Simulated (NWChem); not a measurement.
System meant: AlNH₆O; SMILES of its parts N.[AlH2][OH]

Here is an NWChem input.

```
start job
memory heap 200 mb stack 900 mb global 1100 mb
geometry units angstroms noautosym nocenter noautoz
  Al    -0.704090     0.288580    -0.059466
  H     -1.696609     0.163725     1.209335
  H     -1.333210     0.332955    -1.547010
  O      0.848951     1.092048     0.194612
  H      0.939160     2.053869     0.265460
  N      0.305830    -1.511381    -0.036814
  H      0.283907    -2.045745    -0.915329
  H      0.066269    -2.147094     0.735384
  H      1.268769    -1.164786     0.111421
end
basis spherical
  * library def2-svp
end
dft
  xc xtpss03 ctpss03
  iterations 150
end
property
  shielding 7 1 2 4 5 6 7 9
end
task dft property
```

End of the output:

```
 Vector   20  Occ=0.000000D+00  E= 6.812303D-02
              MO Center= -9.1D-01, -3.6D-02, -1.1D-01, r^2= 5.5D+00
   Bfn.  Coefficient  Atom+Function         Bfn.  Coefficient  Atom+Function
  ----- ------------  ---------------      ----- ------------  ---------------
    11      1.332543  1 Al px                73     -0.993921  9 H  s
    20      0.722290  2 H  s                 25      0.722298  3 H  s
     4     -0.541387  1 Al s                 31     -0.318187  4 O  s
    54      0.309016  6 N  px                50      0.277820  6 N  s
    13      0.175902  1 Al pz                72     -0.174630  9 H  s

 center of mass
 --------------
 x =  -0.04831421 y =   0.03779445 z =   0.02551461

 moments of inertia (a.u.)
 ------------------
         264.160680350529          -6.801818962513         -13.670629571273
          -6.801818962513         141.160964814823         -14.617894374644
         -13.670629571273         -14.617894374644         361.986579488962

     Multipole analysis of the density
     ---------------------------------

     L   x y z        total         alpha         beta         nuclear
     -   - - -        -----         -----         ----         -------
     0   0 0 0     -0.000000    -17.000000    -17.000000     34.000000

     1   1 0 0      0.937479      1.123025      1.123025     -1.308571
     1   0 1 0     -1.303839      0.197342      0.197342     -1.698522
     1   0 0 1      0.043503     -0.342400     -0.342400      0.728302

     2   2 0 0    -23.236240    -47.503466    -47.503466     71.770693
     2   1 1 0     -0.948073     -1.449052     -1.449052      1.950031
     2   1 0 1     -0.083993     -3.572853     -3.572853      7.061713
     2   0 2 0    -10.924055    -78.884774    -78.884774    146.845494
     2   0 1 1      0.567206     -3.749092     -3.749092      8.065389
     2   0 0 2    -22.806332    -21.537275    -21.537275     20.268217

          -----------------------------------------
          Chemical Shielding Tensors (GIAO, in ppm)
          -----------------------------------------

 ------------------------------------------------------------------------
  xtpss03: d2 not coded                    0
 ------------------------------------------------------------------------
 ------------------------------------------------------------------------
  current input line :
    24: task dft property
 ------------------------------------------------------------------------
 ------------------------------------------------------------------------
 This error has not yet been assigned to a category
 ------------------------------------------------------------------------
 For more information see the NWChem manual at https://nwchemgit.github.io

0: xtpss03: d2 not coded:Received an Error in Communication
```

**Question.** What is wrong, and how is it mended?

**Answer.** The program stopped with an error. Cause: this functional's second derivatives, which shieldings need, aren't coded here; the fix takes a hybrid GGA instead. This input runs:
```
start job
memory heap 200 mb stack 900 mb global 1100 mb
geometry units angstroms noautosym nocenter noautoz
  Al    -0.704090     0.288580    -0.059466
  H     -1.696609     0.163725     1.209335
  H     -1.333210     0.332955    -1.547010
  O      0.848951     1.092048     0.194612
  H      0.939160     2.053869     0.265460
  N      0.305830    -1.511381    -0.036814
  H      0.283907    -2.045745    -0.915329
  H      0.066269    -2.147094     0.735384
  H      1.268769    -1.164786     0.111421
end
basis spherical
  * library def2-svp
end
dft
  xc pbe0
  iterations 150
end
property
  shielding 7 1 2 4 5 6 7 9
end
task dft property
```
It converges to -375.64251 Ha (PBE0/def2-SVP, GIAO).
